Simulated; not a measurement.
All-electron atom: the thallium ion Tl4+ in [Xe] 4f14 5d9.

Calculated with a radial shooting solver on a logarithmic mesh with Libxc functionals: non-relativistic Kohn-Sham, PBEsol, spin-polarised, spherical densities, point nucleus; open shells are filled with parallel spins first (spin-orbit coupling, left out, can overturn this in heavy ions); relativity is left out, which matters for an element this heavy.

Energy parts (hartree):
total: -18957.3018
kinetic: 18952.5064
electron-nucleus: -45007.8963
Hartree: 7448.0306
exchange-correlation: -349.9425

Orbitals (lengths in bohr, moments of r in powers of bohr; r(90%) holds 90 % of the orbital's charge):
orbital  occ.  eigenvalue (hartree)      <r>  r(90%)
1s up       1             -2830.311  0.01869  0.0332
1s down     1             -2830.311  0.01869  0.0332
2s up       1             -476.7439  0.07864   0.120
2s down     1             -476.7398  0.07864   0.120
2p up       3             -458.9500  0.06642   0.107
2p down     3             -458.9468  0.06642   0.107
3s up       1             -114.2035   0.1980   0.289
3s down     1             -114.2016   0.1980   0.289
3p up       3             -105.7547   0.1885   0.280
3p down     3             -105.7528   0.1885   0.280
3d up       5             -89.97359   0.1644   0.254
3d down     5             -89.97075   0.1644   0.254
4s up       1             -26.14454   0.4340   0.620
4s down     1             -26.14127   0.4340   0.620
4p up       3             -22.45807   0.4371   0.632
4p down     3             -22.45457   0.4371   0.632
4d up       5             -15.65796   0.4425   0.658
4d down     5             -15.65375   0.4424   0.657
4f up       7              -6.47450   0.4571   0.725
4f down     7              -6.46933   0.4569   0.724
5s up       1              -5.44051   0.9697    1.38
5s down     1              -5.41551   0.9690    1.38
5p up       3              -4.21872    1.041    1.50
5p down     3              -4.19253    1.041    1.50
5d up       5              -2.24554    1.282    1.91
5d down     4              -2.21871    1.283    1.91

The highest occupied level is 5d down at -60.374 eV. Spin moment in Bohr magnetons: 1. Virial ratio -V/T = 2.00025. The spin density at the nucleus is -0.6941 e/bohr^3 (1s -0.0232, 2s -0.0885, 3s -0.0780, 4s 0.0742, 5s -0.5786). The density falls to 0.001 e/bohr^3 at r = 3.01 bohr. Summed over all electrons, <r^2> = 34.56 bohr^2, which gives a Langevin (diamagnetic) susceptibility term of -27.4 x 10^-6 cm^3/mol. The electron density at the nucleus is 3.815e+05 e/bohr^3. For comparison, the ionisation energy in NIST's Atomic Spectra Database is 62.6 eV (measured). In exact Kohn-Sham theory the highest level is minus the ionisation energy, but local and semilocal functionals leave it too shallow, through self-interaction and a potential that decays too fast; potentials with the right tail come closer.

The calculation behind this took 0.23 s (wall time) on one thread (processor not recorded).
